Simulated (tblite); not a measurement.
C3H9OSi (doublet state).
Cartesian coordinates in Å at the GFN2-xTB level; atoms count from 1:
```xyz
14
C3H9OSi angstrom
C     -1.5292   -0.8540    0.1008
C     -0.3027   -0.1193    0.6355
C     -0.3819    1.3774    0.3438
O      0.8328   -0.6695    0.0344
Si     2.3878   -0.7164    0.5102
H     -2.4311   -0.4835    0.5801
H     -1.6085   -0.7061   -0.9735
H     -1.4341   -1.9189    0.2969
H     -0.2423   -0.2670    1.7256
H     -1.2659    1.8054    0.8085
H      0.5006    1.8806    0.7313
H     -0.4291    1.5390   -0.7307
H      2.9526   -1.4727   -0.5877
H      2.9502    0.6045    0.7826
```

All values are computed: GFN2-xTB (tblite) harmonic vibrations without scaling, gas phase. Errors from tens to a few hundred cm⁻¹ against measured bands are possible. Modes of hydrogen on silicon can be 10 to 20 % off. One conformer, not necessarily the lowest. Open shells enter through the occupations alone, without spin polarisation, and single modes of such species can be off by tens of per cent.

Harmonic wavenumbers (cm⁻¹): 31.6, 111.4, 166.8, 178.4, 223.6, 322.2, 403.6, 458.3, 603.0, 635.9, 715.9, 756.3, 915.8, 936.9, 968.3, 1055.1, 1144.0, 1164.2, 1185.6, 1321.1, 1332.3, 1392.7, 1405.2, 1476.2, 1485.9, 1488.7, 1500.0, 2243.7, 2379.1, 2841.4, 3034.5, 3039.8, 3040.5, 3041.5, 3044.6, 3045.9.

A = 7708, B = 2326, C = 1910 MHz; mass 89.042 u (most abundant isotopes); point group C1, symmetry number 1; spin multiplicity 2.

**Question.** Zero-point energy?

**Answer.** ½Σν̃ = 24545 cm⁻¹ = 70.18 kcal/mol.

**Question.** Give the ideal-gas entropy at 400 K and 1 bar in the rigid-rotor, harmonic-oscillator model (classical rotation).

**Answer.** Translation 40.86, rotation 27.52, vibration 27.79, spin (R ln 2) 1.38: S = 97.5 cal/(mol K).

**Question.** And Cp and H(400 K) − H(0)?

**Answer.** Cp = 35.05 cal/(mol K), of which vibrations give 27.11 (their classical limit is 36 R = 71.5); H(400 K) − H(0) = 8.79 kcal/mol without the zero-point energy, 5.61 from vibrations.

**Question.** Which modes carry the vibrational entropy at 400 K?

**Answer.** 31.6 cm⁻¹: 6.31; 111.4 cm⁻¹: 3.82; 166.8 cm⁻¹: 3.03; 178.4 cm⁻¹: 2.90; 223.6 cm⁻¹: 2.47; 322.2 cm⁻¹: 1.80 cal/(mol K); the other 30 give 7.45 together.

**Question.** Blend soft modes into free rotors: weight 1/[1 + (100 cm⁻¹/ν̃)⁴] for the oscillator and the rest for a rotor with moment μB/(μ + B), μ = h/(8π²ν), B = 10⁻⁴⁴ kg m². What vibrational entropy results?

**Answer.** 25.41 cal/(mol K) in place of 27.79, which changes −T·S at 400 K by +0.95 kcal/mol.

**Question.** How do the functions run with temperature in this model?

**Answer.** 
```
T (K)  S (cal/(mol K))  Cp (cal/(mol K))  H − H(0) (kcal/mol)  G − H(0) (kcal/mol)  ln q(vib)
  100             65.3              15.6                 1.16                -5.37       1.46
  200             78.2              22.1                 3.06               -12.58       3.33
  300             88.4              28.7                 5.60               -20.93       5.15
  500            106.0              40.8                12.58               -40.41       8.68
  800            128.1              53.4                26.85               -75.64      13.71
 1000            140.7              59.1                38.12              -102.54      16.83
```

q(vib) and H(0) count from the zero-point level.

**Question.** What must be added to the electronic energy to get the Gibbs energy at 400 K and 1 bar?

**Answer.** ZPE + [H(400 K) − H(0)] − T·S = 70.18 + 8.79 − 39.02 = 39.95 kcal/mol.

Hindered rotation and anharmonicity are outside this model. Other conformers, if any are populated, would add a mixing term that is left out. The structure is chiral; the term R ln 2 for an equal mix with its mirror image is left out.

Time: 0.32 s. Hardware: one thread, Arm Neoverse V1 (aarch64) (shared host). This covers the Hessian and the dipole derivatives.
